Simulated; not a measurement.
Computed with an electronic-structure code on PBE0-D4/def2-TZVP structures; ΔE is electronic, products minus reactants. CBS: MP2 limit from def2 TZ/QZ plus the TZ coupled-cluster correction, frozen cores. Functionals use def2-TZVPP. Each species was taken in one conformer, which may not be the lowest.

Reaction (formal exchange of groups at a B–O bond): `CCOBCl` + `C=CF` → `C=C(F)BCl` + `CCO`

```csv
species,BHLYP-D4 energy (Eh)
`CCOBCl`,-640.17607
`C=CF`,-177.81639
`C=C(F)BCl`,-662.92608
`CCO`,-155.01825
```

Task: Work out ΔE.

Result: ΔE = (-662.92608) + (-155.01825) − (-640.17607) − (-177.81639) = 0.04813 Eh = +1.31 eV. CCSD(T)/CBS gives +1.27 eV.

Task: What do rigid-rotor, harmonic-oscillator terms from PBE0-D4/def2-TZVP frequencies (298.15 K, 1 bar) make of the CCSD(T)/CBS value? (An estimate is asked.)

Result: The calculation gave: ΔZPE = -0.02 eV, ΔH = +1.26 eV, ΔS = -2 J/(mol·K), ΔG = +1.26 eV.

Largest T1 diagnostic among the species: 0.013.

At CCSD(T), def2-SVP lies +0.16 eV from the extrapolated value and def2-TZVPP +0.01 eV. From BLYP to BHLYP (50 % exact exchange), in def2-TZVPP and without D4, ΔE moves by +0.05 eV.

Wall times of runs on species here (6 to 11 atoms): PBE0-D4/def2-TZVPP single point (4 runs), 1.1 to 2.2 s each; PBE0-D4/def2-TZVP vibrational analysis (4 runs), 30 to 70 s each. They ran on 2 to 4 threads of AMD EPYC 9R45 or Intel Xeon Platinum 8581C (where recorded). Some hosts were shared, and the program was a development build.
